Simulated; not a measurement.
Saddle point of CH₁₁AlN₂, closed shell (CH₈AlN ([CH3][AlH2][NH3]) + NH₃ → AlN₂H₇ ([NH2][AlH2][NH3]) + CH₄; bonds formed: Al1–N6, C2–H7; bonds broken: Al1–C2, H7–N8), PBE0-D4/def2-TZVP structure:

Al1  (-0.393, 0.055, -0.346)
C2  (0.484, -1.984, -0.700)
H3  (0.026, 0.663, -1.770)
H4  (-1.838, -0.446, 0.139)
H5  (-1.366, 2.142, 1.180)
N6  (-1.005, 2.083, 0.234)
H7  (0.960, -1.031, 0.346)
N8  (1.017, 0.018, 1.018)
H9  (-0.324, -2.067, -1.439)
H10  (1.416, -2.112, -1.263)
H11  (0.360, -2.848, -0.037)
H12  (-1.760, 2.334, -0.396)
H13  (-0.273, 2.776, 0.125)
H14  (0.812, -0.109, 2.000)
H15  (1.884, 0.526, 0.912)
(Å)

Energies are electronic, without zero-point energy. Barriers and step energies count from the start structure reached by relaxing down the imaginary mode; all methods use the PBE0-D4 structures, on which another method's saddle can fall below an end. Computed with an electronic-structure code (basis: def2-TZVPP, with def2-QZVPP for the basis limit); correlated methods freeze the cores. B3LYP uses VWN-RPA correlation. Extrapolation: Hartree–Fock as exp(−7.88 √X), correlation as X^−2.97.

| method | barrier (eV) | step energy (eV) |
| --- | --- | --- |
| SPW92 | 0.997 | -0.258 |
| PBE-D4 | 1.197 | -0.386 |
| BLYP-D4 | 1.340 | -0.489 |
| r2SCAN-D4 | 1.236 | -0.476 |
| B97M-V | ? | -0.495 |
| PBE0-D4 | 1.299 | -0.413 |
| B3LYP-D4 | 1.412 | -0.501 |
| r2SCAN0-D4 | 1.317 | -0.480 |
| BHLYP-D4 | 1.543 | -0.540 |
| CAM-B3LYP-D4 | ? | -0.509 |
| wB97X-V | 1.412 | -0.491 |
| wB97M-V | 1.377 | -0.482 |
| B2PLYP | 1.439 | -0.535 |
| PBE-QIDH | ? | -0.467 |
| RPA on PBE | 1.417 | -0.514 |
| HF | 1.902 | -0.700 |
| MP2 | 1.360 | -0.516 |
| CCSD | 1.504 | -0.530 |
| CCSD(T) | 1.429 | -0.501 |

(1) Fill in the withheld barriers. (To be estimated.)

T1 diagnostic: at most 0.009.

## Answers

(1) The calculation gives: PBE-QIDH 1.367; CAM-B3LYP-D4 1.439; B97M-V 1.431 eV. Each is the energy of the saddle less that of the start structure, by the same method.

For comparison, the barrier by CCSD(T) at an estimated basis limit (MP2 extrapolated from triple and quadruple zeta, plus CCSD(T) − MP2 in triple zeta) is 1.404 eV.

Labels in which every atom is bracketed show which atoms are joined, not bond orders.

For scale, one of the runs: CCSD(T)/def2-TZVPP, 289 basis functions, launched by `dft run in.yaml --threads 8 --pin off --events-out ev --progress --plain --max-ram 19148MiB`. The run took 95 s on 8 CPU threads of an Arm Neoverse V2 (shared host), with 9 GiB of host memory at its peak.
